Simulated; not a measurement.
Consider the ligand exchange at a B–O bond: `FBOC(F)(F)F` + `CNC` → `CN(C)BF` + `OC(F)(F)F`.

Isolated molecules relaxed with PBE0-D4/def2-TZVP; ΔE leaves out vibrations. CBS: MP2 limit from def2 TZ/QZ plus the TZ coupled-cluster correction, frozen cores. Functionals use def2-TZVPP. B3LYP here is the variant with VWN-RPA as its local correlation; programs differ in this. HSE06 is defined as in plane-wave codes. One conformer a species, not always the lowest.

| level | ΔE (kcal/mol) | difference from CCSD(T)/CBS |
| --- | --- | --- |
| PBE-D4 | -6.1 | -1.3 |
| B3LYP-D4 | -4.8 | 0.0 |
| r2SCAN0-D4 | -4.7 | 0.1 |
| HSE06-D4 | -5.6 | -0.8 |
| revPBE | -4.9 | -0.1 |
| BLYP | -4.3 | 0.5 |
| MP2/def2-SVP | -5.2 | -0.4 |
| CCSD(T)/def2-SVP | -4.8 | 0.0 |
| MP2/def2-TZVPP | -5.3 | -0.5 |
| CCSD(T)/def2-TZVPP | -4.7 | 0.1 |
| CCSD(T)/CBS | -4.8 | 0 |

Largest T1 diagnostic among the species: 0.013.

Leaving LDA and LC-ωPBE aside and taking each functional with its dispersion term where it has one, the values, not all of them listed here, spread over 2.4 kcal/mol, from PBE-D4 to B97M-V. LDA lies −2.1 kcal/mol from PBE without D4. From BLYP to BHLYP (50 % exact exchange), in def2-TZVPP and without D4, ΔE moves by +0.7 kcal/mol.

CCSD(T)/CBS has its own doubt, a few kJ/mol and more with outer-core shells, so smaller differences from it don't rank the levels.

Wall times of runs on species here (6 to 12 atoms): PBE-D4/def2-TZVPP single point (4 runs), 1.4 to 1.8 s each; r2SCAN0-D4/def2-TZVPP single point (4 runs), 2.3 to 2.6 s each; B97M-V/def2-TZVPP single point (4 runs), 3.6 to 5.5 s each; PBE0-D4/def2-TZVP vibrational analysis (4 runs), 60 to 86 s each. They ran on 2 to 4 threads of Intel Xeon 6975P-C or Intel Xeon Platinum 8488C (where recorded). Some hosts were shared, and the program was a development build.
